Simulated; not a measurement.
`O[SiH2][NH][GeH2][OH]` + CH₃NH₂ → `CN[SiH2]O` + `[NH2][GeH2][OH]`  (ligand exchange at the Si–N bond)

Gas-phase electronic energies from the program, PBE0-D4/def2-TZVP geometries. CCSD(T)/CBS is the MP2 limit (def2-TZVPP, def2-QZVPP) plus CCSD(T) − MP2 in def2-TZVPP, frozen cores. DFT in def2-TZVPP. B3LYP here is the variant with VWN-RPA as its local correlation; programs differ in this. For Ge outer-core shells are correlated without core-valence functions, which leaves a few kJ/mol of doubt a bond. Scalar relativity is left out up to krypton. Each species was taken in one conformer, which may not be the lowest.

**Question.** Is it downhill or uphill in electronic energy at CCSD(T)/CBS, and by how much? (Estimate.)

**Answer.** The program gave: Uphill: ΔE = +5.1 kcal/mol.

**Question.** What do these levels give: PBE-D4, B3LYP-D4, B2PLYP, PBE, r2SCAN, MP2/def2-QZVPP? (Best estimate.)

**Answer.** The calculation gave: PBE-D4 4.4, B3LYP-D4 4.9, B2PLYP 4.3, PBE 3.5, r2SCAN 4.7, MP2/def2-QZVPP 5.0 kcal/mol.

Largest T1 diagnostic among the species: 0.012.

The D4 term adds +1.5 kcal/mol with B3LYP and +0.8 kcal/mol with PBE0; it sums over pairs of atoms, weighted by their polarisabilities, and B3LYP, whose exchange is more repulsive, gets the larger term. In def2-TZVPP, CCSD(T) changes the Hartree–Fock value by +1.4 kcal/mol (the triples alone add +0.3 kcal/mol) and MP2 changes it by +1.3 kcal/mol.

Wall-clock times of runs on species here (7 to 12 atoms): PBE-D4/def2-TZVPP single point (4 runs), 1.1 to 2.8 s each on 2 threads, plus one NVIDIA H100 GPU for one of the runs; PBE0-D4/def2-TZVP vibrational analysis (3 runs), 25 s to 2.4 min each on 2 threads. They ran on various AMD EPYC and Arm Neoverse processors (where recorded). Some hosts and some GPUs were shared, so the times are rough. The program was a development build.
